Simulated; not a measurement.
Reaction (cleavage of the Zn–Al bond): `[NH2][Zn][AlH][F]` + HBr → `[NH2][Zn][Br]` + `[F][AlH2]`

Isolated molecules relaxed with PBE0-D4/def2-TZVP; ΔE leaves out vibrations. CBS: MP2 limit from def2 TZ/QZ plus the TZ coupled-cluster correction, frozen cores. This one scheme is used for every species. DFT in def2-TZVPP. B3LYP here is the variant with VWN-RPA as its local correlation; programs differ in this. For Br outer-core shells are correlated without core-valence functions, which leaves a few kJ/mol of doubt a bond. Scalar relativity is left out up to krypton. One conformer a species, not always the lowest.

| level | ΔE (kcal/mol) | difference from CCSD(T)/CBS |
| --- | --- | --- |
| PBE-D4 | -21.7 | 6.0 |
| revPBE-D4 | -22.2 | 5.5 |
| r2SCAN0-D4 | -27.2 | 0.5 |
| ωB97X-V | -26.8 | 0.9 |
| ωB97M-V | -26.1 | 1.6 |
| B2PLYP | -26.4 | 1.3 |
| BLYP | -22.6 | 5.1 |
| r2SCAN | -25.4 | 2.3 |
| B3LYP | -24.9 | 2.8 |
| r2SCANh | -26.2 | 1.5 |
| BHLYP | -28.3 | -0.6 |
| HF/def2-SVP | -32.5 | -4.8 |
| MP2/def2-SVP | -30.2 | -2.5 |
| MP2/def2-TZVPP | -28.0 | -0.3 |
| SCS-MP2/def2-TZVPP | -28.1 | -0.4 |
| HF/CBS(def2) | -34.0 | -6.3 |
| CCSD(T)/CBS | -27.7 | 0 |

Largest T1 diagnostic among the species: 0.016.

From r2SCAN to r2SCAN0 (25 % exact exchange), in def2-TZVPP and without D4, ΔE moves by −1.8 kcal/mol. Leaving LDA and LC-ωPBE aside and taking each functional with its dispersion term where it has one, the values, not all of them listed here, spread over 6.7 kcal/mol, from BHLYP-D4 to PBE-D4. LDA lies +0.7 kcal/mol from PBE without D4.

Wall-clock times of runs on species here (2 to 7 atoms): CCSD(T)/def2-SVP single point (2 runs), 0.15 to 0.45 s each; PBE0-D4/def2-TZVPP single point (4 runs), 0.3 to 5.5 s each; wB97X-V/def2-TZVPP single point (4 runs), 0.85 to 13 s each; PBE0-D4/def2-TZVP vibrational analysis (4 runs), 3 s to 2.5 min each. They ran on 2 to 4 threads of various AMD EPYC and Arm Neoverse processors (where recorded). Some hosts were shared, and the program was a development build.
